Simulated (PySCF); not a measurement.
AlFGeH₄O. Atoms are numbered in the order given.

```xyz
8

Al     0.2782     0.6310    -0.8214
F      1.8289     0.6087    -1.4374
Ge    -0.3461    -0.8106     1.0501
H     -0.1186    -2.2954     0.7054
H      0.5037    -0.4972     2.2971
H     -1.8276    -0.6293     1.4252
O     -0.8566     1.6756    -1.5204
H     -0.7069     2.2758    -2.2534
```

Geometry: PBE0-D3(BJ)/def2-SVP. The structure was generated by enumeration; whether it is a known compound was not checked. Other conformers were not sampled.

Method: ωB97X/def2-TZVP (PySCF).

ESP charges are fitted to the potential on shells at 1.4 to 2.0 van der Waals radii. Atomic charges (e):

```tsv
atom	Löwdin	IAO	meta-Löwdin	Mulliken	ESP fit
Al1	-0.11	1.18	1.08	0.70	1.05
F2	-0.04	-0.58	-0.54	-0.36	-0.47
Ge3	0.23	0.07	0.03	-0.17	-0.19
H4	-0.04	-0.07	-0.04	0.02	0.00
H5	-0.04	-0.07	-0.04	0.02	0.00
H6	-0.04	-0.07	-0.04	0.02	0.01
O7	-0.13	-0.83	-0.78	-0.56	-0.86
H8	0.18	0.37	0.35	0.33	0.45
```
